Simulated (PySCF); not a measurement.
Isomers of CH5BN2. All species are isolated molecules in the gas phase. One relaxed conformer stands for each flexible species; it need not be the lowest. Strings in code marks are SMILES.

All values below come from PySCF 2.14.0 with B3LYP-D3(BJ)/def2-TZVP. All candidates: neutral, multiplicity 1. B3LYP has the VWN-RPA correlation part, as in Gaussian. 

The LUMO is -1.75 eV. The HOMO is -4.85 eV and the HOMO–LUMO gap is 3.10 eV.

### Question
Say which member has these values.
A) `N=BCN` (N–B–C–N torsion 0°, B–C–N–H torsion -58°)
B) `B=C(N)N` (N–C–N–H torsion -64°, N–C–N–H torsion -64°)
C) `[H]/N=C/NB` (H–B–N–C torsion 0°, B–N–C–N torsion 0°)
D) `[H]/N=C(\B)N` (H–B–C–N torsion -122°, N–C–N–H torsion 7°)

### Answer
B, `B=C(N)N` (N–C–N–H torsion -64°, N–C–N–H torsion -64°). The others give `[H]/N=C(\B)N` (H–B–C–N torsion -122°, N–C–N–H torsion 7°): -2.19 eV, -6.95 eV, 4.76 eV; `N=BCN` (N–B–C–N torsion 0°, B–C–N–H torsion -58°): 0.16 eV, -6.82 eV, 6.98 eV; `[H]/N=C/NB` (H–B–N–C torsion 0°, B–N–C–N torsion 0°): -1.22 eV, -7.65 eV, 6.43 eV
